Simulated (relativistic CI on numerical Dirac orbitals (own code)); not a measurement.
# Crystal-field levels of Bk³⁺, 5f8

Calculated by Dirac-Coulomb-Breit CI, separate exchange-only KLI orbitals for each configuration, model QED, valence Slater integrals scaled by 0.7, one configuration in a parametric crystal field (own radial code).

Field parameters in Wybourne normalisation; cubic f-shell fields have B⁴₄ = √(5/14) B⁴₀ and B⁶₄ = −√(7/2) B⁶₀. The field is a parameter set, without covalency.

S and J are read from ⟨S²⟩ = S(S + 1) and ⟨J²⟩ = J(J + 1) of each level; they are not fictitious spins.

Oh, B40 = -7070, B60 = 1020 cm⁻¹, the lowest 16 levels:

| E (cm⁻¹) | Degeneracy | Irrep | S | J |
| --- | --- | --- | --- | --- |
| 0.0 | 2 | E | 2.65 | 5.97 |
| 57.6 | 3 | T2 | 2.66 | 5.98 |
| 263 | 1 | A2 | 2.67 | 5.99 |
| 570 | 3 | T2 | 2.63 | 5.94 |
| 634 | 3 | T1 | 2.60 | 5.89 |
| 675 | 1 | A1 | 2.58 | 5.84 |
| 3477 | 3 | T2 | 2.31 | 4.07 |
| 4001 | 2 | E | 2.30 | 4.06 |
| 4519 | 3 | T1 | 2.34 | 4.14 |
| 5089 | 3 | T1 | 2.77 | 4.94 |
| 5196 | 2 | E | 2.77 | 4.94 |
| 5401 | 1 | A1 | 2.33 | 4.12 |
| 5929 | 3 | T2 | 2.73 | 4.72 |
| 6118 | 3 | T1 | 2.76 | 4.87 |
| 7457 | 2 | E | 2.41 | 2.18 |
| 7461 | 3 | T2 | 2.56 | 2.72 |

D4h, B20 = -40, B40 = -340, B44 = -3610, B60 = 760, B64 = -1400 cm⁻¹, the lowest 10 levels:

```tsv
E (cm⁻¹)	Degeneracy	Irrep	S	J
0.0	1	A1	2.65	5.97
18.1	2	E	2.66	5.97
41.2	1	B1	2.66	5.99
289	2	E	2.65	5.97
291	1	A2	2.65	5.97
319	1	B2	2.64	5.98
372	1	B1	2.65	5.98
599	1	A1	2.62	5.96
606	2	E	2.62	5.97
614	1	B2	2.63	5.97
```

The next free-ion level lies 3593 cm⁻¹ above the lowest; the field splits the ground level into components whose J stays near 6 as long as their spread is small against that gap.

Levels of this model without a field, named by their leading LS term (the scale mimics covalency, so terms lie below those of the real free ion): ⁷F6 0, ⁷F4 3593, ⁷F5 5151, ⁷F2 7432, ⁷F3 7447, ⁷F1 9465, ⁷F0 9546, ³H6 12726 cm⁻¹.
